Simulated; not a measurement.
Molecule: C₂H₇GeO, charge -1, multiplicity 1. It need not be the lowest isomer of its formula. Whether it binds its extra electron was not tested at this geometry. 
Coordinates optimised at B3LYP-D3(BJ)/def2-TZVP:
SMILES: CC[O][GeH2-]
```xyz
11

C     -2.8688    -0.3863     0.3970
C     -1.3842    -0.2547     0.7371
O     -0.6477    -0.0243    -0.4133
Ge     1.2517     0.1816    -0.2774
H     -3.2277     0.5281    -0.0832
H     -3.0234    -1.2135    -0.3012
H     -3.4708    -0.5694     1.2950
H     -1.0497    -1.1733     1.2546
H     -1.2533     0.5619     1.4718
H      1.4698    -1.0996     0.7263
H      1.2005     1.1952     1.0136
```
Charge -1, spin multiplicity 1.

Total electronic energies in hartree. Cores are frozen in the correlated levels unless marked. Spin-orbit coupling is left out. Frozen are the shells of the preceding noble gas and the d and f shells that filled before the atom's block. No relativistic terms. CBS(X,Y): correlation extrapolated as X^-3; Hartree-Fock from the larger set.

```json
[
 {"level": "HF/cc-pVDZ", "program": "unnamed code", "energy (Eh)": "-2230.00629"},
 {"level": "PBE-D4/def2-TZVPD", "program": "unnamed code + dftd4", "energy (Eh)": "-2232.23855"},
 {"level": "BLYP-D4/def2-TZVPD", "program": "unnamed code + dftd4", "energy (Eh)": "-2232.75583"},
 {"level": "RPA@PBE/cc-pVTZ", "program": "unnamed code", "energy (Eh)": "-2231.29762"},
 {"level": "MP2/cc-pVQZ", "program": "unnamed code", "energy (Eh)": "-2230.92746"},
 {"level": "RI-MP2/CBS(aug-cc-pVTZ,aug-cc-pVQZ)", "program": "unnamed code", "energy (Eh)": "-2230.9674"},
 {"level": "SCS-MP2/cc-pVDZ", "program": "unnamed code", "energy (Eh)": "-2230.58868"},
 {"level": "CCSD/cc-pVDZ", "program": "unnamed code", "energy (Eh)": "-2230.64110"},
 {"level": "CCSD(T)/CBS(aug-cc-pVTZ,aug-cc-pVQZ)", "program": "unnamed code", "energy (Eh)": "-2231.0291"}
]
```

Totals of different functionals don't rank their quality; only differences between species are comparable.
